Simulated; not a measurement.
An input meant for cis-Cu(acnac)2 (C10H16CuN2O2) (charge 0, doublet).

```yaml
crystal:
  periodic: [false, false, false]
  atoms:
    - {symbol: Cu, position_ang: [0.004535, -0.004520, 0.003059]}
    - {symbol: O, position_ang: [1.185352, -0.078887, -0.016991]}
    - {symbol: C, position_ang: [1.965785, 0.601061, -0.021816]}
    - {symbol: C, position_ang: [2.987116, 0.313120, -0.039026]}
    - {symbol: C, position_ang: [1.733086, 1.337613, -0.011253]}
    - {symbol: C, position_ang: [0.804939, 1.908647, 0.006932]}
    - {symbol: C, position_ang: [0.658438, 2.959931, 0.017096]}
    - {symbol: N, position_ang: [0.047057, 1.360746, 0.015096]}
    - {symbol: H, position_ang: [3.470064, 0.786790, -0.041556]}
    - {symbol: H, position_ang: [3.140159, -0.127669, 0.498573]}
    - {symbol: H, position_ang: [3.118503, -0.130610, -0.662478]}
    - {symbol: H, position_ang: [2.307104, 2.071314, -0.014783]}
    - {symbol: H, position_ang: [1.138053, 3.348126, 0.015374]}
    - {symbol: H, position_ang: [0.217251, 3.171977, 0.553316]}
    - {symbol: H, position_ang: [0.249919, 2.727125, -0.605774]}
    - {symbol: H, position_ang: [-0.480799, 1.731454, 0.032166]}
    - {symbol: O, position_ang: [0.062004, -1.185690, 0.014247]}
    - {symbol: C, position_ang: [-0.523156, -1.682562, 0.013095]}
    - {symbol: C, position_ang: [-0.327271, -2.559221, 0.022770]}
    - {symbol: C, position_ang: [-1.568705, -1.479167, 0.004215]}
    - {symbol: C, position_ang: [-1.912433, -0.682077, -0.003381]}
    - {symbol: C, position_ang: [-2.539740, -0.552228, -0.007832]}
    - {symbol: N, position_ang: [-1.166580, -0.048250, -0.005177]}
    - {symbol: H, position_ang: [-0.934055, -2.970879, 0.008588]}
    - {symbol: H, position_ang: [0.133303, -2.684245, -0.581188]}
    - {symbol: H, position_ang: [0.081336, -2.681467, 0.567914]}
    - {symbol: H, position_ang: [-1.784714, -1.969145, 0.004197]}
    - {symbol: H, position_ang: [-2.875008, -1.123997, -0.035300]}
    - {symbol: H, position_ang: [-3.172685, -0.214744, -0.532996]}
    - {symbol: H, position_ang: [-2.728764, -0.258800, 0.538905]}
    - {symbol: H, position_ang: [-1.728817, 0.488092, -0.011081]}
basis:
  gaussian: {orbitals: 6-31G, final_grid: {core_spheres: 8, valence_spheres: 7, degree: 23}, nuclear_model: gaussian}
magnetization: {spin_polarized: true, initial_magnetization: 1}
hamiltonian: {xc: {name: BHLYP}, dispersion: d4}
scf: {omitted_lower_state_checks: [starts]}
output: {forces: true}
```

```sh
$ dft run in.yaml --threads 2 --pin off --events-out ev --progress --plain --max-ram 32768MiB --backend cuda --devices 0, --max-vram 18GiB
```

Shortened log:

```
Functional definition: BHLYP
2463 factors; integrals over basis functions are off by at most 1.7e-4 eV
mean field evaluation 1: about -61829.6469 eV, gradient 1.3e2 eV
mean field evaluation 2: about -61594.8805 eV, gradient 2.5e2 eV
mean field evaluation 4: about -61898.8082 eV, gradient 2.3e1 eV
mean field evaluation 8: about -61900.3587 eV, gradient 6.6e-1 eV
mean field evaluation 16: about -61900.4101 eV, gradient 2.4e-2 eV
mean field evaluation 32: about -61900.4102 eV, gradient 1.5e-5 eV
a density is far from that of the atoms, so the factors are made again for it
2729 factors; integrals over basis functions are off by at most 5.6e-5 eV
mean field -61900.41156020 eV, -2274.7981672316 hartree, gradient 8.8e-6 eV, S^2 0.750661; 0 other end points of the search recorded, 0 dependent functions left out
reference -61900.41183732 eV, -2274.7981774155 hartree; 68, 67 occupied and 119, 120 virtual orbitals, 2729 factors
Total energy: -61902.09905719 eV, -2274.8601816019 hartree
Atom 0 at     0.004535    -0.004520     0.003059 Å, force    -2.145551    61.395800     1.470984 eV/Å
Atom 1 at     1.185352    -0.078887    -0.016991 Å, force    68.971250   -34.579548    -1.678044 eV/Å
Atom 2 at     1.965785     0.601061    -0.021816 Å, force    46.615191  -152.529297    -1.951912 eV/Å
Atom 3 at     2.987116     0.313120    -0.039026 Å, force    -4.523938   -14.122608   -10.926404 eV/Å
Atom 4 at     1.733086     1.337613    -0.011253 Å, force   -25.592233   188.249292     1.611734 eV/Å
Atom 5 at     0.804939     1.908647     0.006932 Å, force    38.735048    11.973092     4.026495 eV/Å
Atom 6 at     0.658438     2.959931     0.017096 Å, force   -29.494857    -7.866426    -6.930295 eV/Å
Atom 7 at     0.047057     1.360746     0.015096 Å, force   -16.720385   -42.388699     0.349077 eV/Å
Atom 8 at     3.470064     0.786790    -0.041556 Å, force    37.925311    38.335909    -0.196220 eV/Å
Atom 9 at     3.140159    -0.127669     0.498573 Å, force     9.512634   -26.978437    32.676332 eV/Å
Atom 10 at     3.118503    -0.130610    -0.662478 Å, force     5.175908   -16.257389   -22.532873 eV/Å
Atom 11 at     2.307104     2.071314    -0.014783 Å, force     7.330438     5.947925    -0.023514 eV/Å
Atom 12 at     1.138053     3.348126     0.015374 Å, force    60.799040    49.556138    -1.943763 eV/Å
Atom 13 at     0.217251     3.171977     0.553316 Å, force   -24.031080    12.309434    28.260044 eV/Å
Atom 14 at     0.249919     2.727125    -0.605774 Å, force   -14.280631     2.431354   -24.130525 eV/Å
Atom 15 at    -0.480799     1.731454     0.032166 Å, force   -53.083440    31.699793     1.807781 eV/Å
Atom 16 at     0.062004    -1.185690     0.014247 Å, force   153.526661    55.556596     0.809708 eV/Å
Atom 17 at    -0.523156    -1.682562     0.013095 Å, force  -136.202376   -46.200395    -0.333367 eV/Å
Atom 18 at    -0.327271    -2.559221     0.022770 Å, force     8.633988   -86.470858   -13.893435 eV/Å
Atom 19 at    -1.568705    -1.479167     0.004215 Å, force    66.345481     1.728465     1.773674 eV/Å
Atom 20 at    -1.912433    -0.682077    -0.003381 Å, force   326.708764   -20.598882    -4.144589 eV/Å
Atom 21 at    -2.539740    -0.552228    -0.007832 Å, force  -374.960555    94.268859   -42.401036 eV/Å
Atom 22 at    -1.166580    -0.048250    -0.005177 Å, force   -32.442442    39.322436    -0.368500 eV/Å
Atom 23 at    -0.934055    -2.970879     0.008588 Å, force   -27.443654   -24.248404    -0.573034 eV/Å
Atom 24 at     0.133303    -2.684245    -0.581188 Å, force    16.696369    -7.956741   -22.331889 eV/Å
Atom 25 at     0.081336    -2.681467     0.567914 Å, force    27.851755   -11.693501    37.825812 eV/Å
Atom 26 at    -1.784714    -1.969145     0.004197 Å, force   -57.142652  -116.335571    -0.280211 eV/Å
Atom 27 at    -2.875008    -1.123997    -0.035300 Å, force   -38.414115   -47.076860    -1.589337 eV/Å
Atom 28 at    -3.172685    -0.214744    -0.532996 Å, force    -7.175484     7.076511    -7.256698 eV/Å
Atom 29 at    -2.728764    -0.258800     0.538905 Å, force   -22.589808    30.306395    53.404294 eV/Å
Atom 30 at    -1.728817     0.488092    -0.011081 Å, force    -8.584635    25.145615    -0.530288 eV/Å
Dipole moment:    -0.229537     0.393344    -0.269315 e Å
Checks for a lower state left out: starts
```

In this input the geometry is squeezed to about two thirds of its size. The calculation finished and met its thresholds. The result belongs to that input, not to the species as meant.

The 6-31G sets use Cartesian d functions.

Time and hardware: the run behind this (31 atoms in its input) took 16 s of wall time on one NVIDIA H100 GPU, with 2 threads of AMD EPYC 7R13. The host and GPU were shared, and the program was a development build.
